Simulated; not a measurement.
Program: an electronic-structure code.

input.yaml

```yaml
crystal:
  periodic: [false, false, false]
  atoms:
    - { symbol: Zn, position_ang: [0.781082, 1.180128, -0.384896] }
    - { symbol: H, position_ang: [1.880734, 2.271587, 0.024554] }
    - { symbol: C, position_ang: [-0.57702, -0.091287, -0.977843] }
    - { symbol: C, position_ang: [-0.949499, -1.083514, 0.133877] }
    - { symbol: H, position_ang: [2.022784, 1.365974, 1.338997] }
    - { symbol: F, position_ang: [1.655475, 0.574968, 1.751216] }
    - { symbol: H, position_ang: [-0.189831, -0.628461, -1.872544] }
    - { symbol: H, position_ang: [-1.47345, 0.465652, -1.329378] }
    - { symbol: H, position_ang: [-0.065701, -1.642599, 0.5082] }
    - { symbol: H, position_ang: [-1.692138, -1.839017, -0.208] }
    - { symbol: H, position_ang: [-1.392537, -0.573431, 1.015917] }
basis:
  gaussian: { orbitals: def2-SVP }
hamiltonian:
  xc: pbe
  dispersion: d4
neb:
  order_check: false
  images: 7
  f_tol: 0.03
  max_iterations: 6
  final_atoms:
    - { symbol: Zn, position_ang: [0.97233485, 0.20916499, 0.48709244] }
    - { symbol: H, position_ang: [2.31249456, 3.39961209, 0.22126939] }
    - { symbol: C, position_ang: [-0.47983388, -0.37056004, -0.6554836] }
    - { symbol: C, position_ang: [-1.4158521, -1.41638868, -0.03715736] }
    - { symbol: H, position_ang: [2.38869846, 2.74324879, 0.62214442] }
    - { symbol: F, position_ang: [2.30343539, 0.74523327, 1.52302787] }
    - { symbol: H, position_ang: [-0.02000919, -0.75386439, -1.59218963] }
    - { symbol: H, position_ang: [-1.04239271, 0.54395476, -0.94456987] }
    - { symbol: H, position_ang: [-0.88239035, -2.35134523, 0.23339434] }
    - { symbol: H, position_ang: [-2.2270511, -1.70252937, -0.74252236] }
    - { symbol: H, position_ang: [-1.90953493, -1.04652619, 0.88509435] }
  initial_path:
    images:
      - { positions_ang: [[0.781082, 1.180128, -0.384896], [1.880734, 2.271587, 0.024554], [-0.57702, -0.091287, -0.977843], [-0.949499, -1.083514, 0.133877], [2.022784, 1.365974, 1.338997], [1.655475, 0.574968, 1.751216], [-0.189831, -0.628461, -1.872544], [-1.47345, 0.465652, -1.329378], [-0.065701, -1.642599, 0.5082], [-1.692138, -1.839017, -0.208], [-1.392537, -0.573431, 1.015917]] }
      - { positions_ang: [[0.75038899, 1.19313827, -0.34974719], [1.93151913, 2.30617429, 0.15922408], [-0.59059023, -0.10552457, -0.97596004], [-0.97182272, -1.08247675, 0.13996106], [2.04846436, 1.41106933, 1.26188609], [1.70286424, 0.532787, 1.64235611], [-0.16692922, -0.64773152, -1.83902777], [-1.48138867, 0.42586121, -1.35396346], [-0.09127261, -1.60374859, 0.54790481], [-1.67266959, -1.85752835, -0.21768181], [-1.45866469, -0.57202033, 0.98514812]] }
      - { positions_ang: [[0.71969597, 1.20614854, -0.31459837], [1.98230425, 2.34076159, 0.29389416], [-0.60416045, -0.11976214, -0.97407708], [-0.99414644, -1.08143949, 0.14604512], [2.07414473, 1.45616465, 1.18477518], [1.75025349, 0.490606, 1.53349622], [-0.14402743, -0.66700205, -1.80551154], [-1.48932734, 0.38607043, -1.37854891], [-0.11684421, -1.56489818, 0.58760961], [-1.65320118, -1.87603969, -0.22736363], [-1.52479238, -0.57060965, 0.95437924]] }
      - { positions_ang: [[0.68900296, 1.21915881, -0.27944956], [2.03308938, 2.37534888, 0.42856424], [-0.61773068, -0.13399971, -0.97219412], [-1.01647016, -1.08040224, 0.15212919], [2.09982509, 1.50125998, 1.10766427], [1.79764273, 0.44842499, 1.42463633], [-0.12112565, -0.68627257, -1.77199531], [-1.49726601, 0.34627964, -1.40313437], [-0.14241582, -1.52604777, 0.62731442], [-1.63373277, -1.89455104, -0.23704544], [-1.59092008, -0.56919898, 0.92361036]] }
      - { positions_ang: [[0.65830995, 1.23216909, -0.24430075], [2.0838745, 2.40993618, 0.56323432], [-0.63130091, -0.14823728, -0.97031116], [-1.03879388, -1.07936499, 0.15821325], [2.12550546, 1.54635531, 1.03055335], [1.84503198, 0.40624399, 1.31577643], [-0.09822387, -0.7055431, -1.73847908], [-1.50520468, 0.30648885, -1.42771983], [-0.16798743, -1.48719737, 0.66701922], [-1.61426436, -1.91306238, -0.24672725], [-1.65704777, -0.5677883, 0.89284148]] }
      - { positions_ang: [[0.73681617, 0.97641806, -0.06145245], [2.14102952, 2.65735516, 0.47774309], [-0.59343415, -0.20381797, -0.89160427], [-1.13305843, -1.16362091, 0.1093706], [2.19130371, 1.84557868, 0.92845112], [1.95963283, 0.49099131, 1.36758929], [-0.0786702, -0.71762342, -1.70190672], [-1.38950169, 0.36585533, -1.30693234], [-0.34658816, -1.70323433, 0.558613], [-1.76746104, -1.86042913, -0.37067603], [-1.72016956, -0.68747278, 0.8909047]] }
      - { positions_ang: [[0.8153224, 0.72066704, 0.12139585], [2.19818453, 2.90477414, 0.39225186], [-0.5555674, -0.25939866, -0.81289738], [-1.22732299, -1.24787683, 0.06052794], [2.25710196, 2.14480205, 0.82634889], [2.07423369, 0.57573863, 1.41940215], [-0.05911653, -0.72970374, -1.66533435], [-1.27379869, 0.4252218, -1.18614485], [-0.52518889, -1.9192713, 0.45020678], [-1.92065773, -1.80779588, -0.4946248], [-1.78329135, -0.80715725, 0.88896792]] }
      - { positions_ang: [[0.89382862, 0.46491601, 0.30424414], [2.25533955, 3.15219311, 0.30676062], [-0.51770064, -0.31497935, -0.73419049], [-1.32158754, -1.33213276, 0.01168529], [2.32290021, 2.44402542, 0.72424666], [2.18883454, 0.66048595, 1.47121501], [-0.03956286, -0.74178406, -1.62876199], [-1.1580957, 0.48458828, -1.06535736], [-0.70378962, -2.13530826, 0.34180056], [-2.07385441, -1.75516262, -0.61857358], [-1.84641314, -0.92684172, 0.88703113]] }
      - { positions_ang: [[0.97233485, 0.20916499, 0.48709244], [2.31249456, 3.39961209, 0.22126939], [-0.47983388, -0.37056004, -0.6554836], [-1.4158521, -1.41638868, -0.03715736], [2.38869846, 2.74324879, 0.62214442], [2.30343539, 0.74523327, 1.52302787], [-0.02000919, -0.75386439, -1.59218963], [-1.04239271, 0.54395476, -0.94456987], [-0.88239035, -2.35134523, 0.23339434], [-2.2270511, -1.70252937, -0.74252236], [-1.90953493, -1.04652619, 0.88509435]] }
  n_images: 5
```

Run as:

```bash
$ dft run input.yaml --threads 2 --pin off --max-ram 3072MiB --backend cpu --events-out ev --progress --plain --runs-dir out
```

Q: Does this input run?

A: The input was rejected before any iteration.

```
Error: YAML parse error: error: line 48 column 3: unknown field `n_images`, expected one of images, spring, climbing, order_check, relax_end_points, f_tol, exx_force_gate, max_iterations, max_displacement, density_extrapolation, optimiser, initial_path, freeze_fraction, magnetization_jump, magnetization_bend, levels_near_fermi, parallel_images, constraints, final_atoms
  --> <input>:48:3
   |
46 |       - { positions_ang: [[0.89382862, 0.46491601, 0.30424414], [2.…
47 |       - { positions_ang: [[0.97233485, 0.20916499, 0.48709244], [2.…
48 |   n_images: 5
   |   ^ unknown field `n_images`, expected one of images, spring, climbing, order_check, relax_end_points, f_tol, exx_force_gate, max_iterations, max_displacement, density_extrapolation, optimiser, initial_path, freeze_fraction, magnetization_jump, magnetization_bend, levels_near_fermi, parallel_images, constraints, final_atoms
```

Run time: the PBE-D4/def2-SVP path search behind this (11 atoms in its input) lasted 0.02 s of wall time on 2 threads of Arm Neoverse V1. The host was shared, so the time is rough. The program was a development build.
